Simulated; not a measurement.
Isolated molecules relaxed with PBE0-D4/def2-TZVP; ΔE leaves out vibrations. CCSD(T)/CBS is the MP2 limit (def2-TZVPP, def2-QZVPP) plus CCSD(T) − MP2 in def2-TZVPP, frozen cores. This one scheme is used for every species. Functionals use def2-TZVPP. Each species was taken in one conformer, which may not be the lowest.

Reaction (redistribution): `C=COBO` + `C[SiH2][SiH2]Cl` → `BOC=C` + `C[SiH2][SiH](O)Cl`

Is it downhill or uphill in electronic energy at CCSD(T)/CBS, and by how much? (Estimate.)

Computed: Uphill: ΔE = +0.29 eV.

What do these levels give: r2SCAN-D4, PBE0-D4, r2SCAN0-D4, BHLYP-D4, revPBE, LC-ωPBE? (Estimate.)

The calculation gave: r2SCAN-D4 0.35, PBE0-D4 0.36, r2SCAN0-D4 0.35, BHLYP-D4 0.28, revPBE 0.36, LC-ωPBE 0.35 eV.

Largest T1 diagnostic among the species: 0.014.

At CCSD(T), def2-SVP lies +0.32 eV from the extrapolated value and def2-TZVPP +0.03 eV. Leaving LDA and LC-ωPBE aside and taking each functional with its dispersion term where it has one, the values, not all of them listed here, spread over 0.08 eV, from BHLYP-D4 to PBE-D4. LDA lies +0.07 eV from PBE without D4.

Wall-clock times of runs on species here (9 to 12 atoms): PBE-D4/def2-TZVPP single point (4 runs), 0.85 to 6.5 s each; PBE0-D4/def2-TZVP vibrational analysis (4 runs), 33 s to 7.8 min each. They ran on 2 to 4 threads of Arm Neoverse V2 (where recorded). Some hosts were shared, so the times are rough. The program was a development build.
